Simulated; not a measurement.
A set of 12 reactions (hydrogenolysis), with CCSD(T)/CBS values in kJ/mol:

```csv
reaction,ΔE
`O[CH2][SnH3]` + H₂ → `[CH3][SnH3]` + H₂O,-141.3
`C=[CH][SnH2][F]` + H₂ → `[F][SnH3]` + `C=C`,-26.4
`CCO[SiH3]` + H₂ → `CO[SiH3]` + CH₄,-53.8
`C[CH2][Ge][NH2]` + H₂ → `[NH2][GeH]` + `CC`,-33.4
`CO[SiH2][SiH](O)F` + H₂ → `O[SiH](F)[SiH3]` + CH₃OH,60.5
`Cc1ccc(C)nc1` + H₂ → `Cc1ccccn1` + CH₄,-58.2
`CO[SiH](F)[SeH]` + H₂ → `CO[SiH2][SeH]` + H–F,133.3
`N#COBO` + H₂ → `C#N` + `OBO`,-123.3
`CC(O)(F)F` + H₂ → `OC(F)F` + CH₄,-38.1
`N#[C][AlH2]` + H₂ → `[AlH3]` + `C#N`,58.1
`C[Si](F)(F)F` + H₂ → `C[SiH](F)F` + H–F,140.8
`N[SiH]([SiH3])BF` + H₂ → `N[SiH2][SiH3]` + `BF`,-44.0
```

Program: an electronic-structure code. Geometries: PBE0-D4/def2-TZVP. ΔE: electronic, gas phase. CCSD(T)/CBS adds triple-zeta CCSD(T) − MP2 to the extrapolated MP2 energy (def2 sets, frozen cores). Small cases extrapolate CCSD(T) itself. DFT in def2-TZVPP. Elements past krypton have def2 core potentials. For Ge, Se, Sn outer-core shells are correlated without core-valence functions, which leaves a few kJ/mol of doubt a bond. Scalar relativity is left out up to krypton. One conformer a species, not always the lowest.

Question: Give the mean, mean absolute and largest difference (level minus CCSD(T)/CBS, kJ/mol) for: PBE0-D4, ωB97X-V, PBE, r2SCAN, PBE0, HF/def2-TZVPP, MP2/def2-TZVPP, SCS-MP2/def2-TZVPP, CCSD(T)/def2-TZVPP, HF/def2-QZVPP, MP2/def2-QZVPP, HF/CBS(def2), MP2/CBS(def2), CCSD/CBS(def2). (Best estimate.)

Answer: the program gave:
```csv
level,mean,mean absolute,largest
PBE0-D4,-1.2,6.6,17.5
ωB97X-V,-0.4,4.3,11.9
PBE,-1.7,9.4,20.9
r2SCAN,3.1,6.3,19.5
PBE0,-5.0,8.7,14.7
HF/def2-TZVPP,-16.1,16.3,-36.9
MP2/def2-TZVPP,2.4,3.6,6.3
SCS-MP2/def2-TZVPP,-1.0,2.7,-10.0
CCSD(T)/def2-TZVPP,-1.4,2.2,-4.2
HF/def2-QZVPP,-15.7,16.3,-37.3
MP2/def2-QZVPP,3.4,4.3,7.4
HF/CBS(def2),-15.6,16.3,-37.4
MP2/CBS(def2),3.8,4.7,8.9
CCSD/CBS(def2),-3.8,3.8,-6.0
```

The largest T1 diagnostic in the set is 0.015, for `[NH2][GeH]` (customary mark 0.02).

CCSD(T)/CBS is a level of theory with its own doubt, and the functionals carry their triple-zeta basis error, so these figures describe this set and don't rank the functionals.

Wall times of runs on species here (2 to 17 atoms): PBE0-D4/def2-TZVPP single point (33 runs), 0.05 to 7.5 s each on 2 to 4 threads, plus one NVIDIA H100 GPU for 3 of the runs; PBE0-D4/def2-TZVP vibrational analysis (28 runs), 0.15 s to 5 min each on 2 to 4 threads, plus one NVIDIA H100 GPU for one of the runs. They ran on various AMD EPYC, Arm Neoverse and Intel Xeon processors (where recorded). Some hosts and some GPUs were shared with other jobs. The program was a development build.
